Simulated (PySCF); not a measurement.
## A survey of 33S NMR shifts

Theoretical values (PySCF 2.14): GIAO PBE0/pcSseg-1 shieldings, coordinates at the GFN2-xTB level. No solvent, a single conformation, no relativistic terms, rapidly exchanging positions averaged.

Shieldings were converted by a linear fit to measured shifts: 33S: δ = 158.28 − 0.937σ (rms 33.3 ppm, 20 shifts vs sulfate, solution or neat liquid). Occasional misses reach two or three times the rms, and more in compound classes unlike the fitted ones.

Task: Give the 33S shifts of `CO[Si@H](C)OCCS`, `CO[SiH2]O[C@H](C)CS`, `CC(=S)C1=C[SiH2]C=CCC1`.

Result: 
```tsv
compound	environment	δ (ppm)
CO[Si@H](C)OCCS	thiol sulfur	-389
CO[SiH2]O[C@H](C)CS	thiol sulfur	-470
CC(=S)C1=C[SiH2]C=CCC1	thione sulfur	666
```

Task: Order these by 33S shift, lowest first.
A. C#C[SiH2]S[Si@H](C)CC
B. CO[SiH2]OC[C@H](C)S
C. CC(=S)CC1=C[SiH2]C=CC1
D. [SiH3]C[C@@H]1C=CS[SiH2]C1
E. CC[SiH2]C#C[SiH2]SC
F. CC(=S)C1=C[SiH2]CC=CC1

Result: A (-594 ppm, sulfur bonded to 2 Si), E (-491 ppm, sulfur bonded to C, Si), D (-450 ppm, sulfur bonded to C, Si, in a 6-membered ring), B (-391 ppm, thiol sulfur), C (615 ppm, thione sulfur), F (670 ppm, thione sulfur).

Timing: 9 timed runs behind this (PBE0/pcSseg-1 NMR shielding; inputs of 20 to 22 atoms) took 72 s to 1.7 min of wall time each (median 85 s), on one thread of Arm Neoverse N1 or Arm Neoverse V2. The hosts were shared with other jobs.
